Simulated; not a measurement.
Results of a calculation; reference values are marked as such.
All-electron atom: Pb4+ in [Xe] 4f14 5d9 6p1 (not the ground configuration). Level of theory: scalar-relativistic Kohn-Sham, BLYP, spin-polarised, spherical densities, finite nucleus; open shells are filled with parallel spins first (spin-orbit coupling, left out, can overturn this in heavy ions); Fermi nuclear charge, rms radius 5.5012 fm (a radial shooting solver on a logarithmic mesh with Libxc functionals).

Normalised radial functions P(r) = r R(r), r in bohr:

r,5p down
0.00202,0.0093
0.002352,0.0119
0.002738,0.0153
0.003162,0.0193
0.003681,0.0246
0.004285,0.0313
0.004949,0.0392
0.005761,0.0495
0.006707,0.0623
0.007746,0.0771
0.009017,0.0959
0.0105,0.1182
0.01212,0.1428
0.01411,0.1722
0.01643,0.2045
0.01898,0.2365
0.02209,0.2697
0.02572,0.2989
0.0297,0.3184
0.03457,0.3246
0.04025,0.3093
0.04648,0.2687
0.05412,0.1935
0.063,0.0842
0.07276,-0.0457
0.0847,-0.1965
0.09861,-0.3365
0.1139,-0.4295
0.1326,-0.4522
0.1543,-0.3716
0.1782,-0.1951
0.2075,0.0711
0.2416,0.3594
0.279,0.5763
0.3248,0.6660
0.3781,0.5611
0.4366,0.2840
0.5083,-0.1372
0.5918,-0.5897
0.6834,-0.9464
0.7956,-1.1673
0.9262,-1.1975
1.07,-1.0726
1.245,-0.8411
1.45,-0.5816
1.674,-0.3641
1.949,-0.1944
2.269,-0.0893
2.621,-0.0365
3.051,-0.0118
3.552,-0.0030
4.102,-0.0007
4.775,-0.0001
5.559,0.0000
6.42,0.0000
7.474,0.0000

5p down: eigenvalue -132.27 eV, 3 radial nodes at r = 0.0693, 0.200, 0.485 bohr, <r> = 0.968 bohr, 90 % of the charge inside 1.39 bohr.

The calculation behind this took 0.42 s on one thread (processor not recorded).
